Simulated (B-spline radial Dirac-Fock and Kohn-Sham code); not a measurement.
**How the binding energies of Md²⁺ add up**

System: Md²⁺, [Rn] 5f13, inside a Watson sphere of charge -2 and radius 1.6 Å (a model of the Madelung potential; inside it an electron's potential energy is raised by 18.0 eV); nuclear rms radius 5.8921 fm (A = 258).

These are calculated numbers from a radial atomic solver; the model is multi-electron Dirac-Fock with separately optimised hole states, Breit and Lamb-shift corrections added in first order. The model has no electron correlation. Energies are counted from the vacuum level. Subshells whose hole state is unreliable or did not converge are left out.

All terms are in eV, carry their sign (relaxation lowers the binding energy) and add up to the binding energy; ⟨r⟩ is the mean radius of the orbital in the initial state.

```
  subshell  −ε (Koopmans)  relaxation    Breit      QED  binding energy  ⟨r⟩ (bohr)
    K (1s)       146668.6     -116.81  -668.92  -358.96        145523.9       0.012
   L1 (2s)        28620.9      -70.93   -87.48   -63.34         28399.2       0.049
L2 (2p1/2)        27670.9      -77.54  -145.17    -8.21         27440.0       0.039
L3 (2p3/2)        21506.7      -69.28   -71.04    -8.98         21357.4       0.050
   M1 (3s)         7523.4      -42.08   -18.09   -14.82          7448.4       0.127
M2 (3p1/2)         7087.5      -43.97   -30.28    -2.40          7010.8       0.119
M3 (3p3/2)         5620.2      -39.37   -13.86    -2.54          5564.4       0.139
M4 (3d3/2)         4949.0      -43.49   -12.93     0.92          4893.5       0.120
M5 (3d5/2)         4671.1      -42.07    -8.60     0.26          4620.7       0.126
   N1 (4s)         2062.1      -21.76    -4.44    -4.09          2031.9       0.274
N2 (4p1/2)         1858.3      -22.06    -7.53    -0.58          1828.1       0.271
N3 (4p3/2)         1453.7      -19.60    -2.94    -0.64          1430.5       0.309
N4 (4d3/2)         1133.9      -20.10    -2.38     0.26          1111.7       0.303
N5 (4d5/2)         1062.1      -19.42    -1.29     0.10          1041.5       0.314
   O1 (5s)          489.5      -10.14    -1.09    -1.10           477.2       0.561
O2 (5p1/2)          403.0       -9.78    -1.80    -0.13           391.3       0.578
O3 (5p3/2)          298.4       -8.16    -0.59    -0.15           289.5       0.657
O4 (5d3/2)          170.0       -7.18    -0.36     0.07           162.6       0.719
O5 (5d5/2)          154.1       -6.67    -0.12     0.03           147.3       0.747
 O6,7 (5f)          10.00       -3.82     0.10     0.03            6.32       1.085
   P1 (6s)          70.49       -2.14    -0.21    -0.22           67.92       1.251
P2 (6p1/2)          42.31       -1.79    -0.29    -0.02           40.20       1.378
P3 (6p3/2)          24.82       -1.04    -0.07    -0.02           23.69       1.659
```

For the deepest level, K (1s), the Breit terms make up -0.460 % of the binding energy, QED -0.247 % and orbital relaxation -0.080 %.

Spin-orbit splittings: 2p 6082.6 eV, 3p 1446.4 eV, 3d 272.7 eV, 4p 397.6 eV, 4d 70.22 eV, 5p 101.8 eV, 5d 15.25 eV.
